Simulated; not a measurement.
C$_{5}$H$_{6}$, charge +1, doublet, at a GFN2-xTB geometry (a state made from the parent by changing its charge; the spin is typed, not shown lowest). Base run: BLYP/6-31G.

Input for the program:
Input:
```yaml
crystal:
  periodic: [false, false, false]
  atoms:
    - {symbol: C, position_ang: [-0.98790887, 0.71868394, -0.17988334]}
    - {symbol: C, position_ang: [0.34059255, 1.13588000, -0.13658648]}
    - {symbol: C, position_ang: [1.21963298, -0.02978501, 0.09899907]}
    - {symbol: C, position_ang: [0.25863393, -1.15051388, 0.18522641]}
    - {symbol: C, position_ang: [-1.03765990, -0.66921693, 0.01546550]}
    - {symbol: H, position_ang: [-1.84043208, 1.35716711, -0.33774019]}
    - {symbol: H, position_ang: [0.69208927, 2.14820718, -0.25459189]}
    - {symbol: H, position_ang: [1.82671568, 0.07629131, 1.00725328]}
    - {symbol: H, position_ang: [1.95930614, -0.16875085, -0.69993736]}
    - {symbol: H, position_ang: [0.53700300, -2.17822320, 0.35435878]}
    - {symbol: H, position_ang: [-1.93442621, -1.26498019, 0.03133043]}
basis:
  gaussian:
    orbitals: 6-31G
hamiltonian:
  xc: blyp
total_charge: 1
magnetization: {spin_polarized: true, initial_magnetization: 1}
```

Each row names what was changed in the base input (with any setting that the change needs).

| change | ΔE vs base (mEh) |
|---|---|
| base | 0.000 |
| accuracy = high | 0.013 |
| final_grid = 4, 8, 17 | 0.446 |
| point_charge = charge:-1.0 position_ang:2.2633, -4.1654, 2.6549 | -103.2 |
| final_grid = 10, 20, 41 | 0.000 |
| nuclear_model = gaussian | 0.016 |
| point_charge = charge:1.0 position_ang:3.1873, 4.2239, -1.2637 | 98.413 |
| forces = on | 0.000 |
| fitting.mean_field = def2-universal-JKFIT | -0.086 |
| lower_state_search = full | 0.000 |
| lower_state_search = off | 0.000 |
